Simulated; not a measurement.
Reaction (formal exchange of groups at the Se–C bond): `N=C=C(F)[SeH]` + `C[SiH](O)S` → `C[SiH](S)[SeH]` + `N=C=C(O)F`

Computed with an electronic-structure code on PBE0-D4/def2-TZVP structures; ΔE is electronic, products minus reactants. CCSD(T)/CBS adds triple-zeta CCSD(T) − MP2 to the extrapolated MP2 energy (def2 sets, frozen cores). Functionals use def2-TZVPP. B3LYP here is the variant with VWN-RPA as its local correlation; programs differ in this. For Se outer-core shells are correlated without core-valence functions, which leaves a few kJ/mol of doubt a bond. Scalar relativity is left out up to krypton. One conformer a species, not always the lowest.

```tsv
level	ΔE (kJ/mol)	difference from CCSD(T)/CBS
r2SCAN-D4	73.0	-0.1
B3LYP-D4	73.6	0.5
ωB97M-V	71.6	-1.5
B2PLYP	79.2	6.1
PBE	64.9	-8.2
r2SCAN	73.3	0.2
PBE0	63.4	-9.7
HF/def2-TZVPP	73.4	0.3
MP2/def2-TZVPP	82.6	9.5
SCS-MP2/def2-TZVPP	82.4	9.3
HF/def2-QZVPP	75.4	2.3
MP2/def2-QZVPP	82.1	9.0
SCS-MP2/def2-QZVPP	82.2	9.1
HF/CBS(def2)	75.6	2.5
MP2/CBS(def2)	80.6	7.5
CCSD/CBS(def2)	72.7	-0.4
CCSD(T)/CBS	73.1	0
```

Largest T1 diagnostic among the species: 0.014.

CCSD(T)/CBS has its own doubt, a few kJ/mol and more with outer-core shells, so smaller differences from it don't rank the levels.

Wall-clock times of runs on species here (7 to 10 atoms): PBE0-D4/def2-TZVPP single point (4 runs), 1.6 to 4.2 s each on 2 to 4 threads; PBE0-D4/def2-TZVP vibrational analysis (2 runs), 87 s to 2.5 min each on 2 threads. They ran on various Arm Neoverse and Intel Xeon processors. The hosts were shared, and the program was a development build.
